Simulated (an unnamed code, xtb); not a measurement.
Relative energy of two isomers of C2H9ClP2Si2

Structure I: `P[Si@@H]1CC[Si@H](Cl)P1`, a singlet. Structure II: `C[Si@H]1P[Si@](C)(Cl)P1`, a singlet. Both are isolated molecules in the gas phase, relaxed with PBE-D3(BJ)/def2-SVP; each stands in its lowest conformer found.

**Question.** Estimate E(II) − E(I) at the level CCSD(T)/def2-SVP + ΔMP2/def2-TZVPP.

**Answer.** Calculated at CCSD(T)/def2-SVP + ΔMP2/def2-TZVPP: E(II) − E(I) = −15.6 kcal/mol, so structure II lies lower.

The same difference at several levels:

```tsv
level	geometry	E(II) − E(I) (kcal/mol)	departure from the last row (kcal/mol)	job, with rough time for the two
PBE-D3(BJ)/def2-SVP	PBE-D3(BJ)/def2-SVP	−14.4	+1.1	optimisation, 77 s
HF/def2-SVP	PBE-D3(BJ)/def2-SVP	−11.5	+4.0	part of the CCSD(T) run
MP2/def2-SVP	PBE-D3(BJ)/def2-SVP	−12.9	+2.6	part of the CCSD(T) run
CCSD(T)/def2-SVP	PBE-D3(BJ)/def2-SVP	−11.4	+4.2	single point
CCSD(T)/def2-SVP + ΔMP2/def2-TZVPP	PBE-D3(BJ)/def2-SVP	−15.6		single point, 100 s
```

As drawn, II has 1 P–Si, 2 C–H in place of 1 C–C, 1 P–H, 1 Si–H. Structure I has a 5-membered ring, II a 4-membered ring.

The levels shown agree on the order. The largest departure from CCSD(T)/def2-SVP + ΔMP2/def2-TZVPP is that of CCSD(T)/def2-SVP, 4.2 kcal/mol. Levels run at GFN2-xTB geometries aren't shown. The last row adds to CCSD(T) the change of the MP2 difference between the two basis sets, here −4.2 kcal/mol, a large step that makes the value less sure.

With thermal terms from frequencies at re-optimised GFN2-xTB minima (ideal gas, soft modes damped towards free rotors, one conformer each, 298.15 K, 1 atm): the zero-point term adds +1.6 kcal/mol; ΔH is −13.2 and ΔG −14.7 kcal/mol.

The correlated steps freeze 27 core orbitals. Programs: unnamed code, xtb 6.7.1; the last row on 4 threads of Arm Neoverse V1 on a shared host.
